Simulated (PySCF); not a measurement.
Cost against size for one kind of job: PySCF, GIAO PBE0/pcSseg-1 NMR shielding, non-relativistic, gas phase; work: shieldings, charges and field gradients. Hardware: Arm Neoverse V2, one thread, no GPU (shared host). Other jobs ran on the host; a repeat could differ by tens of per cent or more.

```tsv
species (SMILES)	atoms	electrons	basis functions	SCF cycles	wall time
C=C=O	5	22	61	14	2.0 s
[H]/P=C/F	5	32	68	13	2.5 s
C=CCC[SiH2]Br	15	82	178	12	?
C=C(C(=O)O)C(=O)OC	15	68	183	15	19 s
CC(=O)[Si@@H](C)[SiH2]CCl	19	88	212	14	38 s
C[SiH2]/C(C)=C(/C)CBr	21	98	232	12	?
```

Estimate the withheld figures.

`C=CCC[SiH2]Br`: 25 s; `C[SiH2]/C(C)=C(/C)CBr`: 51 s.

With all rows, how does the wall time grow with the number of basis functions N?

A straight line through log(time) against log(N) has slope 2.3 between N = 61 and 232, and the rows scatter about it by a factor of about 1.2 (standard error of the fit). This is a fit to these rows, whose iteration counts differ, not the method's formal scaling.

Which species took longest, and how many times the shortest run?

`C[SiH2]/C(C)=C(/C)CBr`, at 51 s: about 26 times the shortest (2.0 s).
